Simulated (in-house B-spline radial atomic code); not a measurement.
**BHandHLYP excitations of No**

Method: BHandHLYP. Computed with a B-spline radial code for spherical atoms: linear response of the closed shell [Rn] 5f14 7s2 with the functional's adiabatic kernel; scalar-relativistic (spin-free one-electron X2C), finite nucleus, no spin-orbit coupling, no double excitations, S, P, D and F terms only; shells from n = 5 respond. Only terms of natural parity with L up to 3 were computed.

Spin-orbit coupling is strong here, so these LS terms don't match observed levels.

Command:
```bash
python run_td.py task.json out
```
Settings (radii: box in bohr, nucleus in fm):
```
Z                        102
electrons                102
configuration            [Rn] 5f14 7s2
hamiltonian              x2c
method                   bhandhlyp
box_radius               75
rms_radius               5.89892
intervals                76
```

Run time, properties included: 6.4 s on 1 thread of Arm Neoverse N1, on a shared host.

The lowest states, in the order of their Tamm-Dancoff energies; the method's threshold (minus the highest occupied level) is 5.133 eV. Labels give the largest channel, * marks a mixed state, and oscillator strengths are full-response dipole values. Semilocal kernels can invert the small singlet-triplet splittings of Rydberg terms. Energies in eV:

| state | full response | Tamm-Dancoff | oscillator strength |
| --- | --- | --- | --- |
| 7s → 7p 3P | 2.765 | 2.806 | - |
| 7s → 6d 3D | 3.349 | 3.386 | - |
| 7s → 7p 1P | 3.549 | 3.616 | 1.63 |
| 7s → 6d 1D | 3.980 | 4.011 | - |
| 7s → 8s 3S | ? | ? | - |
| 7s → 8s 1S | 4.141 | 4.150 | - |
| 7s → 8p 3P | 4.543 | 4.545 | - |
| 7s → 8p 1P | 4.612 | 4.623 | 0.137 |
| 7s → 7d 3D | ? | ? | - |
| 7s → 9s 3S | 4.714 | 4.714 | - |
| 7s → 7d 1D | 4.730 | 4.734 | - |
| 7s → 9s 1S | 4.746 | 4.748 | - |

Task: Where does 7s → 8s 3S lie?

Result: At 4.011 eV in full response, 4.014 eV in Tamm-Dancoff.

Task: Where does 7s → 7d 3D lie?

Result: At 4.703 eV in full response, 4.704 eV in Tamm-Dancoff.

Task: How large is the singlet-triplet splitting of 7s → 7p (P terms) in Tamm-Dancoff?

Result: 0.81 eV, from the unrounded values.

Task: What polarisabilities and dispersion coefficient does the method give?

Result: Dipole 117.7 bohr³, quadrupole 2270 bohr⁵, C6 1626 hartree·bohr⁶ for two such species. Recommended dipole value: 110 ± 6 bohr³ (Schwerdtfeger and Nagle, table of static dipole polarizabilities (2023 update)), which includes relativity and correlation.
